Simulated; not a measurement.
The numbers below are computed, except where a source is named.
Q: Pa3+, 88 electrons, occupied as [Hg] 5f2 6p5.75 6f0.25 (fractional occupations, a model configuration). Level of theory: Dirac Kohn-Sham, PBE, spin-unpolarised, spherical densities, finite nucleus; open shells are shared between the two j in proportion to 2j + 1; Fermi nuclear charge, rms radius 5.6995 fm (a radial shooting solver on a logarithmic mesh with Libxc functionals). Some entries of the table are withheld. Estimate them.

| orbital | occ. | eigenvalue (Ry) | <r> (bohr) |
|---|---|---|---|
| 1s1/2 | 2 | -8279.852 | 0.01388 |
| 2s1/2 | 2 | -1541.490 | 0.05750 |
| 2p1/2 | 2 | -1487.371 | 0.04660 |
| 2p3/2 | 4 | -1220.940 | 0.05669 |
| 3s1/2 | 2 | (1) | 0.1496 |
| 3p1/2 | 2 | -364.0057 | 0.1406 |
| 3p3/2 | 4 | -302.8024 | 0.1588 |
| 3d3/2 | 4 | (2) | 0.1370 |
| 3d5/2 | 6 | (3) | 0.1424 |
| 4s1/2 | 2 | -99.64317 | 0.3258 |
| 4p1/2 | 2 | -88.39103 | 0.3242 |
| 4p3/2 | 4 | -72.52726 | 0.3605 |
| 4d3/2 | 4 | -54.41516 | 0.3579 |
| 4d5/2 | 6 | -51.48771 | 0.3688 |
| 4f5/2 | 6 | -27.70960 | 0.3596 |
| 4f7/2 | 8 | -26.95500 | 0.3651 |
| 5s1/2 | 2 | -23.28332 | 0.6831 |
| 5p1/2 | 2 | -18.94994 | 0.7117 |
| 5p3/2 | 4 | -15.26027 | 0.7909 |
| 5d3/2 | 4 | -8.89366 | 0.8912 |
| 5d5/2 | 6 | -8.34917 | 0.9196 |
| 6s1/2 | 2 | -5.07584 | 1.503 |
| 6p1/2 | 1.91667 | -3.81958 | 1.669 |
| 6p3/2 | 3.83333 | -3.19147 | 1.875 |
| 5f5/2 | 0.857143 | -1.91640 | 1.459 |
| 5f7/2 | 1.14286 | -1.86009 | 1.492 |
| 6d3/2 | 0 | -1.72042 | 2.532 |
| 6d5/2 | 0 | -1.66149 | 2.614 |
| 7s1/2 | 0 | -1.63461 | 3.340 |
| 6f5/2 | 0.107143 | -0.72085 | 5.114 |
| 6f7/2 | 0.142857 | -0.71607 | 5.160 |

A: 
(1) 3s1/2 eigenvalue (Ry): -388.9258
(2) 3d3/2 eigenvalue (Ry): -262.6429
(3) 3d5/2 eigenvalue (Ry): -250.1494

The calculation behind this took 0.25 s (wall time) on one thread (processor not recorded).
